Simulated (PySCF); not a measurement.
CH$_{2}$N, doublet, geometry from GFN2-xTB.

Input for PySCF:
```python
from pyscf import gto, scf, dft

mol = gto.M(
    atom='''
C    -0.47320977    0.10465327   -0.01136862
N     0.71144548   -0.15734057    0.01709212
H    -1.26811447   -0.64983981    0.04145278
H    -0.87274529    1.12330419   -0.09288584
''',
    basis='cc-pvdz',
    spin=1,
    verbose=4,
)

mf = dft.UKS(mol)
mf.xc = 'blyp'
mf.kernel()
```

Q: Estimate the number of basis functions that BLYP/cc-pVDZ run with PySCF returns for this input.

A: 38

Q: Estimate the HOMO energy that BLYP/cc-pVDZ returns for this input.

A: -5.58 eV

Q: Estimate the dipole moment that BLYP/cc-pVDZ returns for this input.

A: 2.20 D

Q: What is the computed Mulliken (on the basis functions themselves) charges in atom order (BLYP/cc-pVDZ)?

A: C1 0.04, N2 -0.11, H3 0.03, H4 0.03

Q: What is the computed <S^2> (BLYP/cc-pVDZ)?

A: 0.756

Q: Give the nuclear repulsion energy at the level BLYP/cc-pVDZ.

A: 28.0228 Eh

These values belong to the state on which the SCF converged, which isn't shown to be the lowest.
